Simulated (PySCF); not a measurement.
A mixed set of molecules.

All values: CAM-B3LYP/def2-SVPD (PySCF) at GFN2-xTB geometries, gas phase, one conformer each. Core orbitals are frozen in the response; Δα² is half the sum of the squared differences of the principal polarisabilities.

Question: Rank by polarisability anisotropy Δα, lowest first.
A. `[OH:1][CH2:2][CH2:3][SiH2:4][CH2:5][SiH3:6]` with H–O1–C2–C3 -58°, O1–C2–C3–Si4 69°, C2–C3–Si4–C5 87°, C3–Si4–C5–Si6 -57°
B. `[CH3:1][C@H:2]([CH2:3][OH:4])[SiH2:5][SiH3:6]` with C1–C2–C3–O4 -172°, C2–C3–O4–H 179°, C1–C2–Si5–Si6 -175°
C. `[CH3:1][SiH2:2][SiH2:3][CH2:4][CH2:5][OH:6]` with C1–Si2–Si3–C4 -92°, Si2–Si3–C4–C5 56°, Si3–C4–C5–O6 -56°, C4–C5–O6–H -62°
D. `[CH3:1][SiH2:2][O:3][SiH:4]([CH3:5])[CH3:6]` with C1–Si2–O3–Si4 36°, Si2–O3–Si4–C5 133°
E. `[CH3:1][SiH2:2][CH2:3][CH2:4][O:5][SiH3:6]` with C1–Si2–C3–C4 -163°, Si2–C3–C4–O5 -40°, C3–C4–O5–Si6 -170°
F. `C=CC#CC`

Answer: D (2.19 Å³), A (2.53 Å³), C (2.81 Å³), E (3.71 Å³), B (4.16 Å³), F (8.15 Å³).

Question: Rank by HOMO–LUMO gap, lowest first.
A. `C(=C)C#CC`
B. `C[SiH2][C@@H](C)O[SiH3]`
C. `Cl[SiH]1OCCCO1`
D. `OCC[SiH2]C[SiH3]`
E. `C[SiH2]CCO[SiH3]`
F. `[SiH2](CCO)[SiH2]C`

Answer: A (8.45 eV), F (10.06 eV), B (10.18 eV), D (10.32 eV), E (10.48 eV), C (10.81 eV).

Question: Rank by HOMO energy, lowest first.
A. `C[SiH2][C@@H](C)O[SiH3]`
B. `Cl[SiH]1OCCCO1`
C. `C(#CC=C)C`
D. `O([SiH](C)C)[SiH2]C`

Answer: B (-9.75 eV), D (-9.39 eV), A (-9.09 eV), C (-7.98 eV).

All values together:

| SMILES | formula | μ (D) | HOMO (eV) | LUMO (eV) | α (Å³) | Δα (Å³) | electrons | α per electron (Å³) |
| --- | --- | --- | --- | --- | --- | --- | --- | --- |
| C[SiH2]CCO[SiH3] | C3H12OSi2 | 1.29 | -9.45 | 1.03 | 13.81 | 3.71 | 66 | 0.209 |
| C[SiH2]O[SiH](C)C | C3H12OSi2 | 0.87 | -9.39 | 1.15 | 13.37 | 2.19 | 66 | 0.203 |
| Cl[SiH]1OCCCO1 | C3H7ClO2Si | 3.36 | -9.75 | 1.06 | 11.04 | 2.77 | 72 | 0.153 |
| C[SiH2][C@@H](C)O[SiH3] | C3H12OSi2 | 0.97 | -9.09 | 1.10 | 13.79 | 2.63 | 66 | 0.209 |
| C=CC#CC | C5H6 | 0.62 | -7.98 | 0.47 | 9.43 | 8.15 | 36 | 0.262 |
| C[C@H](CO)[SiH2][SiH3] | C3H12OSi2 | 2.64 | -9.02 | 0.95 | 14.66 | 4.16 | 66 | 0.222 |
| C[SiH2][SiH2]CCO | C3H12OSi2 | 1.71 | -9.11 | 0.95 | 14.52 | 2.81 | 66 | 0.220 |
| OCC[SiH2]C[SiH3] | C3H12OSi2 | 2.21 | -9.40 | 0.92 | 14.04 | 2.53 | 66 | 0.213 |

Conformers: `[CH3:1][SiH2:2][CH2:3][CH2:4][O:5][SiH3:6]` with C1–Si2–C3–C4 -163°, Si2–C3–C4–O5 -40°, C3–C4–O5–Si6 -170°; `[CH3:1][SiH2:2][O:3][SiH:4]([CH3:5])[CH3:6]` with C1–Si2–O3–Si4 36°, Si2–O3–Si4–C5 133°; `[Cl:1][SiH:2]1[O:3][CH2:4][CH2:5][CH2:6][O:7]1` with Cl1–Si2–O3–C4 -133°, Si2–O3–C4–C5 -21°, O3–C4–C5–C6 59°, C4–C5–C6–O7 -59°; `[CH3:1][SiH2:2][C@@H:3]([CH3:4])[O:5][SiH3:6]` with C1–Si2–C3–C4 178°, Si2–C3–O5–Si6 177°; `[CH3:1][C@H:2]([CH2:3][OH:4])[SiH2:5][SiH3:6]` with C1–C2–C3–O4 -172°, C2–C3–O4–H 179°, C1–C2–Si5–Si6 -175°; `[CH3:1][SiH2:2][SiH2:3][CH2:4][CH2:5][OH:6]` with C1–Si2–Si3–C4 -92°, Si2–Si3–C4–C5 56°, Si3–C4–C5–O6 -56°, C4–C5–O6–H -62°; `[OH:1][CH2:2][CH2:3][SiH2:4][CH2:5][SiH3:6]` with H–O1–C2–C3 -58°, O1–C2–C3–Si4 69°, C2–C3–Si4–C5 87°, C3–Si4–C5–Si6 -57°.

Question: How closely does the mean polarisability follow the number of electrons in this set?

Answer: The correlation coefficient is 0.67; α per electron runs from 0.153 to 0.262 Å³.

Cost: 8 timed runs behind this (TDDFT CAM-B3LYP/def2-SVPD; inputs of 11 to 18 atoms) needed 11 s to 2.1 min of wall time each (median 79 s), on one thread of various Arm Neoverse processors (where recorded). Some hosts were shared with other jobs, which can slow a run.
